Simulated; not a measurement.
Geometry optimisation, RKS B3LYP-D4/def2-SVP.

The input (input.yaml):

```yaml
crystal:
  periodic: [false, false, false]
  atoms:
    - { symbol: C, position_ang: [-0.166, 1.4795, -1.1893] }
    - { symbol: Al, position_ang: [0.5066, -0.1541, -0.4081] }
    - { symbol: O, position_ang: [1.5074, -1.66342, -0.52054] }
    - { symbol: Si, position_ang: [2.37331, -0.94556, 0.65897] }
    - { symbol: H, position_ang: [0.3421, 1.7557, -2.1495] }
    - { symbol: H, position_ang: [-0.0977, 2.3721, -0.4779] }
    - { symbol: H, position_ang: [-1.2631, 1.3883, -1.4316] }
    - { symbol: H, position_ang: [2.20651, -1.59884, 1.96205] }
    - { symbol: H, position_ang: [3.77532, -0.54091, 0.18025] }
basis:
  gaussian: { orbitals: def2-SVP }
hamiltonian:
  xc: b3lyp
  dispersion: d4
relax:
  f_tol: 0.015
  max_steps: 40
```

Launched with:

```bash
$ dft run input.yaml --threads 1 --pin off --max-ram 2048MiB --backend cpu --events-out ev --progress --plain --runs-dir out
```

Q: Where does it end, and by what steps?

A: The run converged. After 8 steps the energy has fallen by 0.969 eV; Al2 moved furthest, 0.74 Å.

| step | energy less start (eV) | largest force component (eV/Å) | accepted |
| --- | --- | --- | --- |
| 0 | 0.0000 | 2.660 | yes |
| 1 | -0.6307 | 1.292 | yes |
| 2 | -0.8362 | 0.438 | yes |
| 3 | -0.9207 | 0.321 | yes |
| 4 | -0.9498 | 0.402 | yes |
| 5 | -0.9678 | 0.120 | yes |
| 6 | -0.9690 | 0.043 | yes |
| 7 | -0.9692 | 0.018 | yes |
| 8 | -0.9692 | 0.007 | yes |

```xyz
9
Properties=species:S:1:pos:R:3
C -0.282 1.554 -1.244
Al 0.987 0.405 -0.317
O 1.488 -1.246 -0.628
Si 2.480 -0.976 0.755
H 0.049 1.717 -2.284
H -0.396 2.536 -0.760
H -1.272 1.068 -1.283
H 2.185 -1.888 1.904
H 3.947 -1.079 0.483
```

Whether the end is a true minimum wasn't checked by a vibrational analysis.

Time of the run: 84 s on 1 thread of Intel(R) Xeon(R) Processor @ 2.50GHz (Skylake/Cascade Lake) (shared host), peak memory 0.18 GiB.
